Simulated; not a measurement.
Reaction (substitution at a C–C bond): `CC(O)O[SiH3]` + `[SH][GaH][Cl]` → `C[S][GaH][Cl]` + `OCO[SiH3]`

Computed with an electronic-structure code on PBE0-D4/def2-TZVP structures; ΔE is electronic, products minus reactants. CBS: MP2 limit from def2 TZ/QZ plus the TZ coupled-cluster correction, frozen cores. DFT in def2-TZVPP. B3LYP here is the variant with VWN-RPA as its local correlation; programs differ in this. For Ga outer-core shells are correlated without core-valence functions, which leaves a few kJ/mol of doubt a bond. Scalar relativity is left out up to krypton. One conformer a species, not always the lowest.

```json
{"level": "PBE-D4", "ΔE (kJ/mol)": "31.1", "difference from CCSD(T)/CBS": "-5.9"}
{"level": "r2SCAN-D4", "ΔE (kJ/mol)": "37.1", "difference from CCSD(T)/CBS": "0.1"}
{"level": "PBE0-D4", "ΔE (kJ/mol)": "34.5", "difference from CCSD(T)/CBS": "-2.5"}
{"level": "B3LYP-D4", "ΔE (kJ/mol)": "32.9", "difference from CCSD(T)/CBS": "-4.1"}
{"level": "ωB97X-V", "ΔE (kJ/mol)": "37.9", "difference from CCSD(T)/CBS": "0.9"}
{"level": "ωB97M-V", "ΔE (kJ/mol)": "38.7", "difference from CCSD(T)/CBS": "1.7"}
{"level": "B2PLYP", "ΔE (kJ/mol)": "35.1", "difference from CCSD(T)/CBS": "-1.9"}
{"level": "PBE", "ΔE (kJ/mol)": "31.0", "difference from CCSD(T)/CBS": "-6.0"}
{"level": "r2SCAN", "ΔE (kJ/mol)": "36.9", "difference from CCSD(T)/CBS": "-0.1"}
{"level": "PBE0", "ΔE (kJ/mol)": "34.5", "difference from CCSD(T)/CBS": "-2.5"}
{"level": "B3LYP", "ΔE (kJ/mol)": "33.2", "difference from CCSD(T)/CBS": "-3.8"}
{"level": "HF/def2-TZVPP", "ΔE (kJ/mol)": "39.5", "difference from CCSD(T)/CBS": "2.5"}
{"level": "MP2/def2-TZVPP", "ΔE (kJ/mol)": "37.8", "difference from CCSD(T)/CBS": "0.8"}
{"level": "SCS-MP2/def2-TZVPP", "ΔE (kJ/mol)": "37.0", "difference from CCSD(T)/CBS": "0.0"}
{"level": "CCSD/def2-TZVPP", "ΔE (kJ/mol)": "40.7", "difference from CCSD(T)/CBS": "3.7"}
{"level": "CCSD(T)/def2-TZVPP", "ΔE (kJ/mol)": "39.6", "difference from CCSD(T)/CBS": "2.6"}
{"level": "HF/def2-QZVPP", "ΔE (kJ/mol)": "39.4", "difference from CCSD(T)/CBS": "2.4"}
{"level": "MP2/def2-QZVPP", "ΔE (kJ/mol)": "36.3", "difference from CCSD(T)/CBS": "-0.7"}
{"level": "SCS-MP2/def2-QZVPP", "ΔE (kJ/mol)": "35.5", "difference from CCSD(T)/CBS": "-1.5"}
{"level": "HF/CBS(def2)", "ΔE (kJ/mol)": "39.4", "difference from CCSD(T)/CBS": "2.4"}
{"level": "MP2/CBS(def2)", "ΔE (kJ/mol)": "35.2", "difference from CCSD(T)/CBS": "-1.8"}
{"level": "CCSD/CBS(def2)", "ΔE (kJ/mol)": "38.1", "difference from CCSD(T)/CBS": "1.1"}
{"level": "CCSD(T)/CBS", "ΔE (kJ/mol)": "37.0", "difference from CCSD(T)/CBS": "0"}
```

Largest T1 diagnostic among the species: 0.012.

From PBE to PBE0 (25 % exact exchange), in def2-TZVPP and without D4, ΔE moves by +3.5 kJ/mol.

CCSD(T)/CBS has its own doubt, a few kJ/mol and more with outer-core shells, so smaller differences from it don't rank the levels.

Wall times of runs on species here (5 to 13 atoms): PBE-D4/def2-TZVPP single point (4 runs), 1.8 to 3.2 s each on 2 to 4 threads; B3LYP-D4/def2-TZVPP single point (4 runs), 3.8 to 5.5 s each on 2 to 4 threads; CCSD(T)/def2-QZVPP single point, 6.5 s on one NVIDIA H100 GPU, with 2 threads; wB97M-V/def2-TZVPP single point (4 runs), 9.5 to 14 s each on 2 to 4 threads; PBE0-D4/def2-TZVP relaxation (4 runs), 18 to 28 s each on 2 to 4 threads; PBE0-D4/def2-TZVP vibrational analysis (3 runs), 86 s to 2.4 min each on 2 to 4 threads. They ran on Arm Neoverse V1 or Arm Neoverse V2 (where recorded). Some hosts and some GPUs were shared with other jobs. The program was a development build.
